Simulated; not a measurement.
Mulliken charges of `[CH3][Y]([F])[F]` from PBE/def2-TZVPP (PBE0-D4/def2-TZVP geometry).

| atom | x (Å) | y (Å) | z (Å) | charge (e) |
| --- | --- | --- | --- | --- |
| C1 | -0.389 | 0.975 | -0.243 | -0.664 |
| Y2 | 0.638 | -1.121 | 0.035 | 1.215 |
| F3 | 1.982 | -1.218 | 1.504 | -0.429 |
| F4 | -0.517 | -2.688 | -0.392 | -0.429 |
| H5 | -1.484 | 0.907 | -0.268 | 0.107 |
| H6 | -0.132 | 1.687 | 0.552 | 0.105 |
| H7 | -0.099 | 1.460 | -1.188 | 0.095 |

By hand: the dipole of these point charges (1 e Å = 4.8032 D).

Σ q r = (0.223, 0.079, -0.357) e Å, of length 0.428 e Å = 2.06 D.

How does the dipole of the full density compare? (An estimate is asked.)

Computed: (0.297, 0.117, -0.483) e Å, 2.78 D; the point charges give 0.74 times that, at 1° from its direction.

Point charges leave out the atoms' own dipoles, such as those of lone pairs, and Mulliken's split depends on the basis, so the two needn't agree.

Wall times of runs on this molecule (7 atoms): PBE0-D4/def2-TZVPP single point, 1.4 s; PBE0-D4/def2-TZVP relaxation, 13 s; PBE0-D4/def2-TZVP vibrational analysis, 35 s. They ran on 4 threads (processor not recorded). The program was a development build.
